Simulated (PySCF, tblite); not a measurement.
Isomers of C5H13ClOSi2. Computed values, GFN2-xTB/tblite, gas phase, harmonic and unscaled. The method is semi-empirical: single wavenumbers can be off by several per cent or more. Modes of hydrogen on silicon can be 10 to 20 % off. One conformer each.

Electronic energies: PBE0/pcSseg-1 single points on the GFN2-xTB geometries (PySCF, gas phase).

```csv
SMILES,"electronic energy, lowest = 0 (kJ/mol)"
C=C(Cl)[SiH2]OC[SiH](C)C,100.2
CCOC/C=C(/Cl)[SiH2][SiH3],272.8
C=C(Cl)[SiH2]O[SiH2]C(C)C,0.0
```

Q: How do GFN2-xTB zero-point energies change the relative energies?

A: 
| SMILES | ZPE (kJ/mol) | of it from modes above 1550 cm⁻¹ | electronic (kJ/mol) | with ZPE, lowest = 0 (kJ/mol) | lowest mode (cm⁻¹) | rings |
| --- | --- | --- | --- | --- | --- | --- |
| C=C(Cl)[SiH2]O[SiH2]C(C)C | 427.5 | 227.1 | 0.0 | 0.0 | 19 | 0 |
| C=C(Cl)[SiH2]OC[SiH](C)C | 424.7 | 231.0 | 100.2 | 97.4 | 16 | 0 |
| CCOC/C=C(/Cl)[SiH2][SiH3] | 419.8 | 216.8 | 272.8 | 265.1 | 27 | 0 |

The zero-point energies span 7.7 kJ/mol, from `CCOC/C=C(/Cl)[SiH2][SiH3]` to `C=C(Cl)[SiH2]O[SiH2]C(C)C`. The order is unchanged.

Q: And how do the electronic energies of GFN2-xTB itself compare?

A: `C=C(Cl)[SiH2]O[SiH2]C(C)C` 0.0; `C=C(Cl)[SiH2]OC[SiH](C)C` 198.9; `CCOC/C=C(/Cl)[SiH2][SiH3]` 300.4 kJ/mol, lowest = 0. Against the energies above, taken from the same isomer `C=C(Cl)[SiH2]O[SiH2]C(C)C`, the largest difference is 98.7 kJ/mol.

Wall times with 22 atoms in the input: PBE0/pcSseg-1 NMR shielding in PySCF (3 runs), 80 s to 2.3 min each. They ran on one thread of Arm Neoverse V1 or Intel Xeon at 2.7 GHz. Each time covers all that its run computed. The hosts were shared, so the times are rough.
